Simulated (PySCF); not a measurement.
Dipole moment (D) of eight silicon and germanium compounds: PBE beside B3LYP, computed with PySCF for isolated molecules in the bases named; differences from unrounded values. The eight are the first of their class met in an unordered collection, after screening for sound electronic states; none was chosen by its value, except that the dipole had to exceed 0.05 D. Each molecule has one DFT geometry for both levels.

```tsv
molecule	basis	B3LYP	PBE	difference
ClH₇OSi₃, SMILES [SiH3]O[SiH2][SiH2]Cl	def2-TZVP	1.57	1.48	-0.10
C₄H₇FSi, SMILES C=C/C=C\[SiH2]F	def2-TZVP	2.35	2.25	-0.10
B(H)(Me)(OSiH3) (CH7BOSi), SMILES CBO[SiH3]	def2-TZVP	0.42	0.38	-0.05
Si(H)2(OMe)2 (C2H8O2Si), SMILES CO[SiH2]OC	def2-TZVP	1.62	1.52	-0.10
C₄H₈Si, SMILES C#CC[SiH2]C	def2-TZVP	1.47	1.54	0.07
C3H8FNSi, SMILES C=C(F)C[SiH2]N	def2-TZVP	0.62	0.51	-0.11
C2H9NSi3, SMILES [SiH3]C#C[SiH2]N[SiH3]	def2-TZVP	0.92	0.93	0.01
C4H11NSi, SMILES CNC1([SiH3])CC1	def2-TZVP	0.43	0.52	0.09
```

PBE lies below B3LYP in 5 and above it in 3 of the eight; the mean signed difference is -0.04 and the largest -0.11 D.
